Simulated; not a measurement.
Reaction (formal loss of a carbene): `BOC(C)C` → `BOCC` + `[CH2]` (triplet)

Gas-phase electronic energies from the program, PBE0-D4/def2-TZVP geometries. CCSD(T)/CBS adds triple-zeta CCSD(T) − MP2 to the extrapolated MP2 energy (def2 sets, frozen cores). This one scheme is used for every species. Functionals use def2-TZVPP. Triplets are unrestricted, without spin–orbit coupling. Each species was taken in one conformer, which may not be the lowest.

```json
{"level": "PBE-D4", "ΔE (kcal/mol)": "108.7", "difference from CCSD(T)/CBS": "0.7"}
{"level": "PBE-QIDH", "ΔE (kcal/mol)": "106.8", "difference from CCSD(T)/CBS": "-1.2"}
{"level": "revPBE", "ΔE (kcal/mol)": "100.4", "difference from CCSD(T)/CBS": "-7.6"}
{"level": "r2SCAN", "ΔE (kcal/mol)": "101.9", "difference from CCSD(T)/CBS": "-6.1"}
{"level": "PBE0", "ΔE (kcal/mol)": "105.3", "difference from CCSD(T)/CBS": "-2.7"}
{"level": "MP2/def2-SVP", "ΔE (kcal/mol)": "106.6", "difference from CCSD(T)/CBS": "-1.4"}
{"level": "SCS-MP2/def2-TZVPP", "ΔE (kcal/mol)": "108.3", "difference from CCSD(T)/CBS": "0.3"}
{"level": "HF/def2-QZVPP", "ΔE (kcal/mol)": "71.9", "difference from CCSD(T)/CBS": "-36.1"}
{"level": "MP2/def2-QZVPP", "ΔE (kcal/mol)": "110.1", "difference from CCSD(T)/CBS": "2.1"}
{"level": "HF/CBS(def2)", "ΔE (kcal/mol)": "71.9", "difference from CCSD(T)/CBS": "-36.1"}
{"level": "CCSD(T)/CBS", "ΔE (kcal/mol)": "108.0", "difference from CCSD(T)/CBS": "0"}
```

(1) What do rigid-rotor, harmonic-oscillator terms from PBE0-D4/def2-TZVP frequencies (298.15 K, 1 bar) make of the CCSD(T)/CBS value? (Estimate.)

Largest T1 diagnostic among the species: 0.013.

Answers

(1) The calculation gave: ΔZPE = -6.6 kcal/mol, ΔH = +103.0 kcal/mol, ΔS = 166 J/(mol·K), ΔG = +91.2 kcal/mol. Open shells count their whole term as degenerate.

Leaving LDA and LC-ωPBE aside and taking each functional with its dispersion term where it has one, the values, not all of them listed here, spread over 8.8 kcal/mol, from r2SCAN0-D4 to ωB97X-V. LDA lies +18.7 kcal/mol from PBE without D4. From PBE to PBE0 (25 % exact exchange), in def2-TZVPP and without D4, ΔE moves by −1.6 kcal/mol. At CCSD(T), def2-SVP lies −3.7 kcal/mol from the extrapolated value and def2-TZVPP −2.7 kcal/mol.

CCSD(T)/CBS has its own doubt, a few kJ/mol and more with outer-core shells, so smaller differences from it don't rank the levels.

Wall times of runs on species here (3 to 14 atoms): LC-wPBE/def2-TZVPP single point (2 runs), 0.55 to 1.6 s each on 2 to 4 threads; PBE0-D4/def2-TZVPP single point (3 runs), 0.5 to 2.9 s each on 2 to 4 threads; r2SCAN0-D4/def2-TZVPP single point (3 runs), 0.81 to 4.1 s each on 2 to 4 threads; CCSD(T)/def2-QZVPP single point, 5.5 s on 2 threads; MP2/def2-QZVPP single point (2 runs), 14 to 31 s each on 4 threads; PBE0-D4/def2-TZVP vibrational analysis (3 runs), 1.9 s to 2.8 min each on 2 to 4 threads. They ran on AMD EPYC 7R13 or Arm Neoverse V1 (where recorded). Some hosts were shared with other jobs. The program was a development build.
